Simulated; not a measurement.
Rf, configuration [Rn] 5f14 7s2 7p2 (not the ground configuration). Method: Dirac Kohn-Sham, PBEsol, spin-unpolarised, spherical densities, finite nucleus; open shells are shared between the two j in proportion to 2j + 1; Fermi nuclear charge, rms radius 5.95 fm (estimated from 0.836 A^(1/3) + 0.57 fm); computed with a radial shooting solver on a logarithmic mesh with Libxc functionals.

Unscreened Slater integrals over Kohn-Sham orbitals (cm^-1). Large and small components are both included.

integral,value
"F0(7p3/2,7p3/2)",41815
"F2(7p3/2,7p3/2)",22558
"F0(7p3/2,7p1/2)",45803
"G2(7p3/2,7p1/2)",22325
"F0(7p3/2,7s1/2)",49016
"G1(7p3/2,7s1/2)",22220
"F0(7p3/2,5f7/2)",54812
"F2(7p3/2,5f7/2)",6727.1
"G2(7p3/2,5f7/2)",1635.2
"G4(7p3/2,5f7/2)",1447.3
"F0(7p1/2,7p1/2)",51757
"F0(7p1/2,7s1/2)",57092
"G1(7p1/2,7s1/2)",36595
"F0(7p1/2,5f7/2)",67092
"G4(7p1/2,5f7/2)",2243.3
"F0(7s1/2,7s1/2)",65106
"F0(7s1/2,5f7/2)",82971
"G3(7s1/2,5f7/2)",4053.0
"F0(5f7/2,5f7/2)",209200
"F2(5f7/2,5f7/2)",104050
"F4(5f7/2,5f7/2)",68191
"F6(5f7/2,5f7/2)",50192

Cost: the calculation behind this took 0.2 s (wall time) on one thread (processor not recorded).
